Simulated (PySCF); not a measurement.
Electronic absorption of Zr(NCS)Cl3

Compound: Zr(NCS)Cl3, CCl3NSZr (singlet state).
SMILES: `S=C=[N][Zr]([Cl])([Cl])[Cl]`

Computed with PySCF 2.14.0, density-fitted response routines, TDDFT CAM-B3LYP/def2-SVPD, vertical, gas phase, core orbitals frozen in the response, def2 core potentials past Kr. Geometry: PBE0-D3(BJ)/def2-SVP; no solvent, vibrations or thermal averaging. Spin–orbit coupling is left out.

Task: List the vertical singlet excitations with oscillator strengths and describe the spectrum.

Result: 

| state | E (eV) | E (hartree) | f | main configurations (H = HOMO, L = LUMO) |
| --- | --- | --- | --- | --- |
| S1 | 4.04 | 0.1485 | 0.0000 | H-1/H→L (≥40%), H-1/H→L+1 (≥35%) |
| S2 | 4.19 | 0.1539 | 0.0012 | H-1/H→L (≥45%), H-1/H→L+1 (≥33%) |
| S3 | 4.19 | 0.1539 | 0.0014 | H-1/H→L+1 (≥49%), H-1/H→L (≥30%) |
| S4 | 5.46 | 0.2008 | 0.538 | H-1/H→L+1 (≥31%), H-1/H→L (≥30%), H-1/H→L+2 (≥9%) |
| S5 | 5.64 | 0.2071 | 0.0001 | H-1/H→L+2 (≥52%), H-1/H→L+3 (≥27%) |
| S6 | 5.69 | 0.2090 | 0.0030 | H-1/H→L+2 (≥42%), H-1/H→L+3 (≥24%) |
| S7 | 5.69 | 0.2092 | 0.0010 | H-1/H→L+3 (≥51%), H-1/H→L+2 (≥14%) |
| S8 | 5.79 | 0.2127 | 0.0072 | H-2→L (72%) |
| S9 | 5.81 | 0.2134 | 0.0066 | H-2→L+1 (73%) |

Triplets, Tamm–Dancoff:

| state | E (eV) | λ (nm) | main configurations (H = HOMO, L = LUMO) |
| --- | --- | --- | --- |
| T1 | 3.68 | 336.9 | H-1/H→L (≥36%), H-1/H→L+1 (≥34%) |
| T2 | 3.85 | 322.1 | H-1/H→L (≥45%), H-1/H→L+1 (≥31%) |
| T3 | 3.85 | 322.0 | H-1/H→L+1 (≥45%), H-1/H→L (≥31%) |

The lowest singlet lies at 4.04 eV (307 nm, ultraviolet) and is dark (f under 0.0005); its leading configuration is HOMO-1/HOMO→LUMO (≥40%). The strongest level in the table is S4 at 5.46 eV (227 nm, f = 0.538). S2/S3 and S6/S7 lie within about 0.01 eV of each other in each set. Löwdin shares by element: HOMO (one of a set within 0.03 eV) sulfur 53%, nitrogen 22%, carbon 19%; LUMO (one of a set within 0.03 eV) zirconium 54%, sulfur 11%, carbon 10%, nitrogen 10% (atoms not listed hold the other 15%). Of the 9 states listed, 1 reaches f = 0.01 and 2 stay under 0.0005. Orbital energies (eV): HOMO-3 -11.35, HOMO-2 -11.05, HOMO-1 -9.46, HOMO -9.45, LUMO -2.00, LUMO+1 -1.98, LUMO+2 -1.09. Weighted by f, the mean energy of these states is 5.47 eV. The vertical ionisation energy (ΔSCF) is 10.15 eV, 4.34 eV above S9. Orbitals of the list HOMO-3 to LUMO+2 that lie within 0.01 eV of each other are written together with a slash and their weights summed (≥ marks a lower bound); for degenerate orbitals outside that list single weights are arbitrary. Singlets were solved by full linear response, triplets in the Tamm–Dancoff approximation. The highest level found (6.00 eV, f 0.619 so far) is left out, since the window may have cut off a degenerate partner.

The TDDFT CAM-B3LYP/def2-SVPD run behind this (7 atoms in its input) took 1.9 min on one thread of AMD EPYC 7B13, with a peak memory of 1 GiB. The host was shared with other jobs, which can slow a run.
